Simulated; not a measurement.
A nudged elastic band was laid between two geometries of CH8ClNSi2 (13 atoms, charge 0, multiplicity 1).

Method: RKS PBE0-D4/cc-pVDZ.

```
movable images  : 7
climbing image  : yes
spring          : 5.0 eV/Å²
optimiser       : quadratic models (default)
start path      : through a guess of the saddle point
force threshold : 0.05 eV/Å
iteration limit : 53
end points      : relaxed
```

First end point:

```xyz
13
Properties=species:S:1:pos:R:3
N -0.132 2.099 1.229
C -0.627 0.967 0.451
Si 0.726 -0.366 0.380
Si 0.103 -2.072 -1.109
Cl -0.323 -1.157 -2.956
H -0.876 2.786 1.356
H 0.594 2.582 0.700
H -1.486 0.516 0.978
H -0.978 1.198 -0.576
H 2.005 0.237 -0.128
H 0.979 -0.952 1.738
H 1.180 -3.082 -1.356
H -1.143 -2.790 -0.690
```

Last end point:

```xyz
13
Properties=species:S:1:pos:R:3
N -0.382 2.270 1.074
C -0.703 1.083 0.281
Si 0.645 -0.272 0.301
Si 0.116 -2.115 -1.055
Cl -0.362 -1.349 -2.955
H -0.198 2.000 2.041
H 0.490 2.682 0.740
H -1.655 0.657 0.639
H -0.890 1.383 -0.763
H 1.940 0.314 -0.189
H 0.864 -0.741 1.715
H 1.245 -3.082 -1.240
H -1.089 -2.865 -0.573
```

**Question.** What changes between the two ends?

**Answer.** No bond is made or broken. The height of N1 over the plane of its neighbours goes from -0.40 to 0.40 Å.

**Question.** Give the energies along the band, and the barrier.

**Answer.** The run converged. The highest image is number 4 of 0 to 8, 0.238 eV above the first end and 0.249 eV above the last; the last end lies 0.011 eV below the first. A vibrational analysis at the climbing image gives one clearly imaginary mode, 704i cm⁻¹: a first-order saddle point.

```tsv
image	path coordinate (Å)	energy (eV)	height of N1 over the plane of its neighbours (Å)
0	0.00	0.000	-0.40
1	0.26	0.005	-0.40
2	0.51	0.025	-0.38
3	0.77	0.104	-0.26
4	1.02	0.238	0.00
5	1.27	0.105	0.26
6	1.52	0.019	0.38
7	1.77	-0.006	0.40
8	2.01	-0.011	0.40
```

**Question.** What is the geometry of the highest image?

**Answer.** 
```xyz
13
Properties=species:S:1:pos:R:3
N -0.185 2.181 1.063
C -0.660 1.045 0.327
Si 0.659 -0.339 0.332
Si 0.117 -2.129 -1.093
Cl -0.278 -1.297 -2.989
H -0.642 2.485 1.905
H 0.620 2.696 0.750
H -1.565 0.648 0.815
H -0.965 1.284 -0.711
H 1.962 0.233 -0.150
H 0.863 -0.851 1.730
H 1.220 -3.126 -1.278
H -1.124 -2.864 -0.685
```

**Question.** What are the harmonic wavenumbers there?

**Answer.** 704i, 43, 66, 94, 135, 174, 260, 390, 405, 468, 527, 605, 666, 700, 766, 810, 818, 908, 932, 1023, 1150, 1271, 1310, 1434, 1597, 2184, 2194, 2200, 2213, 3004, 3112, 3675, 3812 cm⁻¹.

Time of the run: 4.5 min on 2 threads of Intel(R) Xeon(R) Platinum 8488C (Sapphire Rapids), with other jobs on the host, peak memory 0.36 GiB.
